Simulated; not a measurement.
Results of a calculation; reference values are marked as such.
Excited configurations of Pu XLI: one electron is placed in a higher orbital outside [Kr] 4d10 4f7. The ground configuration is [Kr] 4d10 4f8. Level of theory: scalar-relativistic Kohn-Sham, SCAN, spin-polarised, spherical densities, finite nucleus; open shells are filled with parallel spins first (spin-orbit coupling, left out, can overturn this in heavy ions); meta-GGA in the generalised Kohn-Sham scheme; Fermi nuclear charge, rms radius 5.8948 fm (a radial shooting solver on a logarithmic mesh with Libxc functionals). Excitation = E - E(ground); binding = E(ion) - E, where the ion is the core of charge +41; n* = 41/sqrt(2 binding) in atomic units. These energies are relativistic, and a one-electron ion of charge +41 with no core already has n* below n in this formula (scalar-relativistic equation, point nucleus: 5s 4.961, 5p 4.977, 5d 4.989, 5f 4.994, 6d 5.988, 6f 5.993, 7p 6.975, 7d 6.987, 7f 6.992).

[
 {"outer orbital": "5s", "excitation (eV)": "287.82", "binding (eV)": "1559.1", "n*": "3.830", "eigenvalue (eV)": "-1542.1", "<r> (bohr)": "0.5461"},
 {"outer orbital": "5p", "excitation (eV)": "444.06", "binding (eV)": "1402.9", "n*": "4.038", "eigenvalue (eV)": "-1387.0", "<r> (bohr)": "0.5838"},
 {"outer orbital": "5d", "excitation (eV)": "602.12", "binding (eV)": "1244.8", "n*": "4.286", "eigenvalue (eV)": "-1229.0", "<r> (bohr)": "0.6118"},
 {"outer orbital": "5f", "excitation (eV)": "754.99", "binding (eV)": "1091.9", "n*": "4.577", "eigenvalue (eV)": "-1075.7", "<r> (bohr)": "0.6228"},
 {"outer orbital": "6d", "excitation (eV)": "1034.7", "binding (eV)": "812.20", "n*": "5.307", "eigenvalue (eV)": "-803.16", "<r> (bohr)": "0.9678"},
 {"outer orbital": "6f", "excitation (eV)": "1113.9", "binding (eV)": "733.05", "n*": "5.586", "eigenvalue (eV)": "-723.70", "<r> (bohr)": "0.9985"},
 {"outer orbital": "7p", "excitation (eV)": "1224.9", "binding (eV)": "622.05", "n*": "6.064", "eigenvalue (eV)": "-616.04", "<r> (bohr)": "1.330"},
 {"outer orbital": "7d", "excitation (eV)": "1273.5", "binding (eV)": "573.44", "n*": "6.315", "eigenvalue (eV)": "-567.34", "<r> (bohr)": "1.395"},
 {"outer orbital": "7f", "excitation (eV)": "1320.0", "binding (eV)": "526.89", "n*": "6.588", "eigenvalue (eV)": "-520.62", "<r> (bohr)": "1.445"}
]

The Delta-SCF ionisation energy is 1846.9 eV (NIST Atomic Spectra Database: 1820 eV, theoretical). Self-interaction in the functional shifts the binding energies and quantum defects, so they are the method's values and not measured ones. Open shells are spherical and high-spin; term and fine-structure splittings are not resolved. Spin-orbit splitting is averaged out at the scalar-relativistic level.

Time and hardware: 11 timed runs behind this took 0.2 to 0.22 s of wall time each (median 0.22 s), on one thread (processor not recorded).
